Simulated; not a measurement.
A geometry optimisation was started from the structure below. H6S2Si2 (intended: SMILES [SiH3]SS[SiH3]), every atom displaced at random, sigma 0.10 A.

```xyz
10

Si     1.8443    -0.2679     0.0318
S      0.5966     0.3853    -1.5642
S     -0.5430     1.4190    -0.2265
Si    -2.0351     0.2804     0.3265
H      2.6402     1.0276     0.3741
H      3.0093    -1.2041    -0.8716
H      1.2147    -0.8440     1.0319
H     -2.6566    -0.3539    -1.0394
H     -2.7649     0.7234     1.1578
H     -1.3055    -1.1658     0.7795
```
Charge 0, spin multiplicity 1.

### Question
Describe the outcome of relaxing it with PBE0/def2-TZVP, restricted as run.

### Answer
After 9 energy evaluations the energy has fallen by 74.4 kcal/mol and the intended bonds are there. Against the start: Newly counted as bonds: Si1–H6 (1.75 → 1.49 Å). The end point (C2): minimum.

Final geometry:
```xyz
10

Si     2.0525    -0.2356    -0.0927
S      0.5729     0.3552    -1.5275
S     -0.5565     1.5538    -0.2535
Si    -2.0537     0.0952     0.2238
H      2.7668     0.9561     0.4250
H      2.9887    -1.1217    -0.8324
H      1.4186    -0.9700     1.0295
H     -2.7607    -0.3327    -1.0073
H     -2.9922     0.7803     1.1504
H     -1.4363    -1.0806     0.8847
```

Bonds are judged by distance (1.2 times the sum of covalent radii, 1.32 for bridging hydrogen, 1.5 where pieces are held stiffly; atoms across a flat four-ring of two O, N, S or halogen bridges, and doubly bridged s-block atoms, are not joined).
